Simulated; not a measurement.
Reaction (formal exchange of groups at the Si–C bond): `C[Si]1(N)C[SiH2]1` + `C=NC=N` → `N[SiH]1C[SiH2]1` + `C=NC(C)=N`

Program: an electronic-structure code. Geometries: PBE0-D4/def2-TZVP. ΔE: electronic, gas phase. CCSD(T)/CBS adds triple-zeta CCSD(T) − MP2 to the extrapolated MP2 energy (def2 sets, frozen cores). DFT in def2-TZVPP. B3LYP here is the variant with VWN-RPA as its local correlation; programs differ in this. Each species was taken in one conformer, which may not be the lowest. Close contacts that the SMILES don't draw, and that count in the energies: H···Si 1.65 Å in `C[Si]1(N)C[SiH2]1`.

```
             level  ΔE (kcal/mol)
           ωB97X-V            0.3
            r2SCAN            1.7
             B3LYP            2.3
SCS-MP2/def2-TZVPP            2.0
```

(1) What does CCSD(T)/CBS give? (Best estimate.)

Largest T1 diagnostic among the species: 0.014.

Answers

(1) The calculation gave: +3.3 kcal/mol. The listed levels differ from it by -3.0, -1.6, -1.0, -1.3 kcal/mol.

The D4 term adds +1.1 kcal/mol with B3LYP and +0.6 kcal/mol with PBE0; it sums over pairs of atoms, weighted by their polarisabilities, and B3LYP, whose exchange is more repulsive, gets the larger term. In def2-TZVPP, CCSD(T) changes the Hartree–Fock value by +4.3 kcal/mol (the triples alone add +0.6 kcal/mol) and MP2 changes it by +3.1 kcal/mol.

CCSD(T)/CBS has its own doubt, a few kJ/mol and more with outer-core shells, so smaller differences from it don't rank the levels.

Wall-clock times of runs on species here (8 to 14 atoms): PBE0-D4/def2-TZVPP single point (4 runs), 1.2 to 4.2 s each; wB97X-V/def2-TZVPP single point (4 runs), 2.9 to 11 s each; CCSD(T)/def2-TZVPP single point (4 runs), 31 s to 7.9 min each; PBE0-D4/def2-TZVP vibrational analysis (3 runs), 77 s to 5.2 min each. They ran on 2 to 4 threads of various Intel Xeon processors (where recorded). Some hosts were shared, and the program was a development build.
